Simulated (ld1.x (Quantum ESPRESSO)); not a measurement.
Which change was made? (Po, TM semilocal)

- Element: Po (Z = 84)
- Generator: ld1.x (Quantum ESPRESSO) 7.5
- Type: norm-conserving Troullier–Martins (semilocal form)
- Functional: LDA (PZ)
- Relativity: scalar-relativistic
- Frozen core: [Xe] 4f14 5d10
- Valence charge: 6
- Reference configuration: 6s2 6p4
- Partial waves: 6s (bound): rc 1.95 bohr; 6d channel at 0.4 Ry: rc 1.70 bohr; 6p (bound): rc 2.20 bohr
- Local potential: the p channel
- Core correction: none

Cutoffs, loose and tight: the cutoffs (Ry, on a coarse ladder) from which the occupation-weighted sum of valence levels, in a spherical-Bessel basis at the reference potential, stays within 10 and 1 mRy of its value at 400 Ry. They do not see the model core or the augmentation charge, which bear on the density cutoff. Test errors are all-electron minus pseudo excitation energies from the reference, over the configurations 6s2 6p3; 6s2 6p2; 6s2 6p1; 6s1 6p4; 6s0 6p6; 6s2 6p0; 6s2 6p3.5 (two spin-polarised tests are not counted in the largest error); variants that change the core or the reference have their own tests.

The base gives: outcome: generated; cutoff, loose: 30 Ry; cutoff, tight: 50 Ry; bound ghosts: none; largest test error (meV): +223.

Problem. After one change the result is: outcome: generated; cutoff, loose: 30 Ry; cutoff, tight: 50 Ry; bound ghosts: none; largest test error (meV): +95. Which change was it?
A. functional PBE
B. wave 6p (bound): rc 2.20 bohr becomes 6p (bound): rc 2.96 bohr
C. form changed from semilocal to separable (Kleinman–Bylander), still TM; local potential the s channel
D. core correction a·sin(br)/r model core inside 1.52 bohr

Solution. B. The others give: functional PBE → outcome: generated; cutoff, loose: 30 Ry; cutoff, tight: 50 Ry; bound ghosts: none; largest test error (meV): +43 | form changed from semilocal to separable (Kleinman–Bylander), still TM; local potential the s channel → outcome: generated; cutoff, loose: 30 Ry; cutoff, tight: 50 Ry; bound ghosts: d; largest test error (meV): +223 | core correction a·sin(br)/r model core inside 1.52 bohr → outcome: generated; cutoff, loose: 30 Ry; cutoff, tight: 50 Ry; bound ghosts: none; largest test error (meV): -404. In the semilocal form every listed channel keeps its own potential, so the choice of the local channel does not act on these tests. It acts once the file is put into the separable form.

Time and hardware: 5 timed runs behind this took 1.6 to 2 s of wall time each (median 1.9 s), on one thread (processor not recorded).
